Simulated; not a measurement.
Reactions of `C=N[SiH](O)[SiH3]`.

Isolated molecules relaxed with PBE0-D4/def2-TZVP; ΔE leaves out vibrations. CCSD(T)/CBS is the MP2 limit (def2-TZVPP, def2-QZVPP) plus CCSD(T) − MP2 in def2-TZVPP, frozen cores. This one scheme is used for every species. DFT in def2-TZVPP. B3LYP here is the variant with VWN-RPA as its local correlation; programs differ in this. def2 core potentials past Kr. For Ga, Ge, In, Se outer-core shells are correlated without core-valence functions, which leaves a few kJ/mol of doubt a bond. Scalar relativity is left out up to krypton. One conformer a species, not always the lowest.

```tsv
reaction	CCSD(T)/CBS(def2) (kJ/mol)
`C=N[SiH](O)[SiH3]` + H₂Se → `O[SiH]([SiH3])[SeH]` + `C=N`	-25
`C=N[SiH](O)[SiH3]` + `N#CO[SiH3]` → `O[SiH]([SiH3])O[SiH3]` + `C=NC#N`	-114
`C=N[SiH](O)[SiH3]` → `N[C@H]1O[Si@@H]1[SiH3]`	?
`C=N[SiH](O)[SiH3]` + `C[O][InH2]` → `CO[SiH](O)[SiH3]` + `C=[N][InH2]`	?
`C=N[SiH](O)[SiH3]` → `N[Si]1(O)C[SiH2]1`	-43
`C=N[SiH](O)[SiH3]` + `CN[SiH2][GaH2]` → `[SiH3]N[SiH2][GaH2]` + `C=N[SiH](C)O`	-165
`C=N[SiH](O)[SiH3]` + `CN([SiH3])[SiH2]F` → `F[SiH2]N([SiH3])[SiH3]` + `C=N[SiH](C)O`	?
`C=N[SiH](O)[SiH3]` + `C=N[SiH](C)F` → `C=N[SiH](O)F` + `C=N[SiH](C)[SiH3]`	-7
`C=N[SiH](O)[SiH3]` + H–F → `O[SiH](F)[SiH3]` + `C=N`	-98
`C=N[SiH](O)[SiH3]` + `[CH3][GeH]([F])[SH]` → `C=N[SiH](O)S` + `[CH3][GeH]([F])[SiH3]`	-31
```

Task: Fill in the missing values. (Best estimate.)

Result: Computed: `C=N[SiH](O)[SiH3]` → `N[C@H]1O[Si@@H]1[SiH3]`: +159.4 kJ/mol; `C=N[SiH](O)[SiH3]` + `C[O][InH2]` → `CO[SiH](O)[SiH3]` + `C=[N][InH2]`: -17.3 kJ/mol; `C=N[SiH](O)[SiH3]` + `CN([SiH3])[SiH2]F` → `F[SiH2]N([SiH3])[SiH3]` + `C=N[SiH](C)O`: -153.3 kJ/mol.

Largest T1 diagnostic: 0.017, for `C[O][InH2]`.

Wall times of runs on species here (2 to 14 atoms): PBE0-D4/def2-TZVPP single point (25 runs), 0.15 to 10 s each on 2 to 4 threads; PBE0-D4/def2-TZVP vibrational analysis (22 runs), 1.2 s to 5.1 min each on 2 to 4 threads, plus one NVIDIA H100 GPU for 2 of the runs. They ran on various AMD EPYC, Arm Neoverse and Intel Xeon processors (where recorded). Some hosts and some GPUs were shared with other jobs. The program was a development build.
